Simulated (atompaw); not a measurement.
## Logarithmic derivatives: uranium (U), PAW (atompaw)

U, PAW, made with atompaw 4.2.0.5 (LDA (PW92), scalar-relativistic). Core [Xe] 4f14 5d10, reference 5f3 6s2 6p6 6d1 7s2 7p0. Waves: 6s (bound): rc 1.65 bohr; 7s (bound): rc 2.00 bohr; 6p (bound): rc 2.15 bohr; 7p (bound, empty): rc 3.00 bohr; 6d (bound): rc 3.00 bohr; 6d channel at 1.55 Ry: rc 3.00 bohr; 5f (bound): rc 2.00 bohr; 5f channel at 0.2 Ry: rc 3.00 bohr. Local part: troulliermartins scheme with l = 4 at 0 Ry, radius 2.80 bohr. Core correction: smooth core density matched at 1.90 bohr. Augmentation charge: sinc compensation charge, radius 2.35 bohr; PAW radius 3.00 bohr; waves and projectors: custom rrkj vanderbiltortho.

The phase is arctan(r·u′/u) with u = r·R(r), unwrapped; energies in Ry, scanned from -6 to 5 Ry. A pole is an energy at which the radial function vanishes at the test radius. The pseudo phase is shifted by a multiple of π to meet the all-electron one at the reference energy, and phase errors are pseudo minus all-electron; the curves can meet again beyond the range given. Levels narrower than the energy grid can be missing from the lists of poles.

| channel | radius (bohr) | reference energy (Ry) | poles, all-electron | poles, pseudo | unbroken range about the reference energy with phases within 0.05 rad | phase error 1 Ry above the reference energy (rad) |
| --- | --- | --- | --- | --- | --- | --- |
| s | 3.01 | -0.32 | -3.47, 2.51 | -3.47, 2.46 | below 3.9 | -0.001 |
| p | 3.01 | -0.09 | -1.47, 4.31 | -1.47, 4.81 | below 1.2 | +0.016 |
| d | 3.01 | -0.18 | 0.89 | 0.89 | below 3.4 | +0.000 |
| f | 3.01 | -0.26 | -0.13, 3.96 | -0.14, 0.95 | below 0.6 | -0.243 |

Phases in the f channel:

```csv
E (Ry),all-electron,pseudo
-6.00,1.439,1.428
-5.76,1.437,1.425
-5.52,1.434,1.422
-5.28,1.431,1.419
-5.04,1.428,1.415
-4.80,1.425,1.411
-4.56,1.421,1.407
-4.32,1.417,1.403
-4.08,1.413,1.399
-3.84,1.409,1.394
-3.60,1.404,1.389
-3.36,1.399,1.383
-3.12,1.393,1.377
-2.88,1.386,1.370
-2.64,1.379,1.362
-2.40,1.370,1.353
-2.16,1.361,1.343
-1.92,1.349,1.332
-1.68,1.335,1.318
-1.44,1.318,1.301
-1.20,1.294,1.278
-0.96,1.259,1.243
-0.72,1.195,1.180
-0.48,0.986,0.971
-0.24,-1.248,-1.248
0.00,-1.706,-1.707
0.24,-1.811,-1.812
0.48,-1.885,-1.897
0.72,-1.965,-2.129
0.96,-2.072,-4.745
1.20,-2.244,-4.948
1.44,-2.559,-5.020
1.68,-3.135,-5.076
1.92,-3.774,-5.132
2.16,-4.154,-5.194
2.40,-4.354,-5.269
2.64,-4.469,-5.362
2.88,-4.544,-5.480
3.12,-4.598,-5.635
3.36,-4.638,-5.835
3.60,-4.671,-6.083
3.84,-4.699,-6.360
4.08,-4.724,-6.629
4.32,-4.748,-6.858
4.56,-4.771,-7.038
4.80,-4.794,-7.174
```

The atompaw run behind this took 13 s of wall time on one thread (processor not recorded).
